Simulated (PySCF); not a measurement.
The PySCF input:
```python
from pyscf import gto, scf, dft

mol = gto.M(
    atom='''
Cl   -1.09131768   -1.27170277    0.02712071
C     0.00539435    0.01040993    0.30391846
Cl    1.64601907   -0.31080857   -0.05437815
Cl   -0.55660528    1.57883724   -0.08000789
''',
    basis='def2-svp',
    spin=1,
    verbose=3,
)

mf = dft.UKS(mol)
mf.xc = 'revpbe'
mf.grids.atom_grid = (99, 590)
mf.grids.prune = None
mf.kernel()
```

Problem. Give the <S^2> at the level REVPBE/def2-SVP (PySCF).

Solution. 0.752

Problem. Predict the dipole moment from REVPBE/def2-SVP.

Solution. 0.31 D

Problem. What is the computed Mulliken (on the basis functions themselves) charges in atom order (REVPBE/def2-SVP)?

Solution. Cl1 0.00, C2 0.01, Cl3 0.00, Cl4 0.00

These values belong to the state on which the SCF converged, which isn't shown to be the lowest.

Problem. Roughly what does it cost on one core?

Solution. roughly 14 core-seconds.
